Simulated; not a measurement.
Species: neutral darmstadtium. Configuration: [Rn] 5f14 6d9 7s1 (a chosen configuration; the ground configuration is not known). All-electron calculation, scalar-relativistic Kohn-Sham, r2SCAN, spin-polarised, spherical densities, finite nucleus; open shells are filled with parallel spins first (spin-orbit coupling, left out, can overturn this in heavy ions); meta-GGA in the generalised Kohn-Sham scheme; Fermi nuclear charge, rms radius 6.05 fm (estimated from 0.836 A^(1/3) + 0.57 fm). Program: a radial shooting solver on a logarithmic mesh with Libxc functionals.

Local quantities along the radius. ELF = 1/(1 + alpha^2) is the electron localisation function; alpha = (tau - tau_W)/tau_unif compares the Pauli kinetic energy density with that of the uniform gas (summed over spins); s = |grad rho|/(2 (3 pi^2)^(1/3) rho^(4/3)) is the reduced gradient. tau is taken from the large components.

r (bohr)	ELF	alpha	s
0.001168	1.000	0.02076	0.9050
0.001609	0.999	0.02842	0.8158
0.002198	0.998	0.04115	0.7605
0.003003	0.996	0.06467	0.7348
0.004102	0.987	0.1127	0.7376
0.005604	0.953	0.2214	0.7647
0.007656	0.811	0.4823	0.7923
0.01046	0.493	1.014	0.7379
0.0144	0.334	1.412	0.4998
0.01968	0.503	0.9931	0.2989
0.02688	0.730	0.6087	0.3207
0.03673	0.703	0.6493	0.4427
0.05018	0.406	1.211	0.4426
0.06855	0.439	1.131	0.2080
0.09365	0.693	0.6653	0.2759
0.129	0.470	1.062	0.4217
0.1762	0.422	1.171	0.1730
0.2407	0.706	0.6452	0.2997
0.3288	0.402	1.219	0.5245
0.4492	0.461	1.081	0.1998
0.6137	0.633	0.7616	0.3608
0.8384	0.448	1.110	0.4858
1.155	0.514	0.9728	0.4968
1.577	0.520	0.9607	0.6322
2.155	0.422	1.171	0.8290
2.944	0.304	1.515	1.265
4.022	0.110	2.850	2.403
5.495	0.011	9.392	5.684
7.507	0.000	58.49	17.33

On this mesh the ELF has minima near r = 0.014, 0.059, 0.15, 0.39, 0.84 bohr, which separate the shells, and maxima near 0.031 (0.75), 0.094 (0.69), 0.24 (0.71), 0.53 (0.64), 1.3 (0.54).

Self-consistent cycle (total energy in hartree, residual of the potential): 1: -44672.68615, 2e+01; 2: -44679.34337, 1e+01; 3: -44680.08249, 2e+00; 4: -44679.91208, 2e-01; 5: -44680.04498, 3e-02; 6: -44680.04504, 9e-03; 7: -44680.04885, 3e-03; 8: -44680.04878, 4e-04; 9: -44680.04880, 2e-04; 10: -44680.04880, 6e-06.

The calculation behind this took 0.42 s of wall time on one thread (processor not recorded).
